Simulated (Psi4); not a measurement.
H2Al2Br4, singlet, at a GFN2-xTB geometry (such geometries of metal compounds can be far from the true shape), with bond 4-1 at 1.6 times its length. Base run: Psi4 with B3LYP/pcseg-1.

The Psi4 input:
```
memory 2 GB

molecule mol {
0 1
Al    1.338832   -0.003249    0.005121
Al   -1.338832    0.003249   -0.005121
H     0.002894    1.187589   -0.003176
Br    2.691214    0.002260    3.297220
Br    2.199759   -0.010831   -2.045915
H    -0.002894   -1.187589    0.003176
Br   -2.199759    0.010831    2.045915
Br   -2.184071   -0.000194   -2.062683
}

set {
  basis pcseg-1
  reference rks
}

energy('b3lyp')
print_variables()
```

The base run was repeated with changes; each row names its change, and settings that it needs were set with it.

| change | ΔE vs base (µEh) | SCF cycles | grid points | basis functions | outcome |
|---|---|---|---|---|---|
| base | 0.0 | 11 | 170926 | 154 | converged |
| guess = gwh | 0.0 | 20 | 170926 | 154 | converged |
| dft_nuclear_scheme = becke | -13.5 | 11 | 169883 | 154 | converged |
| scf_type = direct | 55.6 | 13 | 170926 | 154 | converged |
| diis_max_vecs = 15 | 0.0 | 11 | 170926 | 154 | converged |
| dft_radial_scheme = becke | ? | 11 | 149571 | 154 | converged |
| cholesky_tolerance = 1e-3 (with scf_type cd) | - | - | - | 154 | input refused |
| basis_guess = true | 0.0 | 8 | 170926 | 154 | converged |
| scf_type = dfdirj+link | -70.0 | 11 | 170926 | 154 | converged |
| soscf = true | 0.0 | 8 | 170926 | 154 | converged |
| e_convergence = 1e-8 | 0.0 | 12 | 170926 | 154 | converged |
| guess = sapgau | 0.0 | 10 | 170926 | 154 | converged |
| df_basis_scf = cc-pvqz-jkfit | 8.6 | 11 | 170926 | 154 | converged |

**Question.** Complete the blanks.

**Answer.** 
- dft_radial_scheme = becke, ΔE vs base (µEh): -4243

- cholesky_tolerance = 1e-3 (with scf_type cd): ended with `Fatal Error: Not enough memory for CD.`
